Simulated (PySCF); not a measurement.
Input for PySCF:
```python
from pyscf import gto, scf, dft

mol = gto.M(
    atom='''
B     0.904057    0.000133   -0.001285
B    -0.904057   -0.000133    0.001285
H    -0.000154    0.950460   -0.009946
H     1.511595    0.010746    1.003479
H     1.508740   -0.010300   -1.007772
H     0.000154   -0.950460    0.009946
H    -1.508740    0.010300    1.007772
H    -1.511595   -0.010746   -1.003479
''',
    basis='def2-svpd',
    charge=0,
    spin=0,
    verbose=4,
)

mf = dft.RKS(mol)
mf.xc = 'camb3lyp'
mf = mf.density_fit(auxbasis='def2-universal-jkfit')
mf.kernel()
```

Q: What does this run give for the Mulliken (on the basis functions themselves) charges in atom order, dipole moment?

A: 
```json
{
 "Mulliken (on the basis functions themselves) charges in atom order": "B1 -1.51, B2 -1.51, H3 0.50, H4 0.51, H5 0.51, H6 0.50, H7 0.51, H8 0.51",
 "dipole_moment": "0.00 D"
}
```

The large negative charges on boron are an artefact of Mulliken's partition with diffuse basis functions, not a real transfer of charge from hydrogen.
